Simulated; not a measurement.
Reactions of H6SiSn (`[SiH3][SnH3]`).

Isolated molecules relaxed with PBE0-D4/def2-TZVP; ΔE leaves out vibrations. CBS: MP2 limit from def2 TZ/QZ plus the TZ coupled-cluster correction, frozen cores. This one scheme is used for every species. DFT in def2-TZVPP. Elements past krypton have def2 core potentials. For I, Sc, Sn outer-core shells are correlated without core-valence functions, which leaves a few kJ/mol of doubt a bond. Scalar relativity is left out up to krypton. Each species was taken in one conformer, which may not be the lowest.

```
                                                                reaction  CCSD(T)/CBS(def2) (kcal/mol)
         `[SiH3][SnH3]` + `NC[SiH2]Cl` → `NC([SiH3])[SiH2]Cl` + `[SnH4]`                           9.4
`[SiH3][SnH3]` + `[OH][Sc]([F])[F]` → `[F][Sc]([F])[O][SiH3]` + `[SnH4]`                         -19.0
    `[SiH3][SnH3]` + `[OH][AlH][SiH3]` → `[OH][Al]([SiH3])[SnH3]` + SiH₄                          -5.4
                     `[SiH3][SnH3]` + `CCOBO` → `C[SiH2][SnH3]` + `COBO`                          -6.3
              `[SiH3][SnH3]` + `[CH3][AlH2]` → `[CH3][AlH][SnH3]` + SiH₄                             ?
           `[SiH3][SnH3]` + `S=C[SiH2]S` → `S=C[SiH2][SnH3]` + `[SiH3]S`                           0.9
                       `[SiH3][SnH3]` + `OC=S` → `S=C[SiH2][SnH3]` + H₂O                          -6.8
             `[SiH3][SnH3]` + `COC(=N)O` → `CO[C](=N)[SnH3]` + `O[SiH3]`                         -12.1
                                `[SiH3][SnH3]` + HI → `[SnH3][I]` + SiH₄                             ?
                         `[SiH3][SnH3]` + `N=CS` → `N=C[S][SnH3]` + SiH₄                             ?
```

**Question.** Fill in the missing values. (Best estimate.)

**Answer.** The calculation gave: `[SiH3][SnH3]` + `[CH3][AlH2]` → `[CH3][AlH][SnH3]` + SiH₄: -5.1 kcal/mol; `[SiH3][SnH3]` + HI → `[SnH3][I]` + SiH₄: -21.2 kcal/mol; `[SiH3][SnH3]` + `N=CS` → `N=C[S][SnH3]` + SiH₄: -7.5 kcal/mol.

Largest T1 diagnostic: 0.018, for `OC=S`.

Wall-clock times of runs on species here (2 to 13 atoms): PBE0-D4/def2-TZVPP single point (26 runs), 0.2 to 7 s each; PBE0-D4/def2-TZVP relaxation (26 runs), 0.8 s to 3.1 min each; CCSD(T)/def2-TZVPP single point (26 runs), 0.3 s to 15 min each; PBE0-D4/def2-TZVP vibrational analysis (19 runs), 0.8 s to 2.6 min each. They ran on 2 to 4 threads of various AMD EPYC, Arm Neoverse and Intel Xeon processors (where recorded). Some hosts were shared, and the program was a development build.
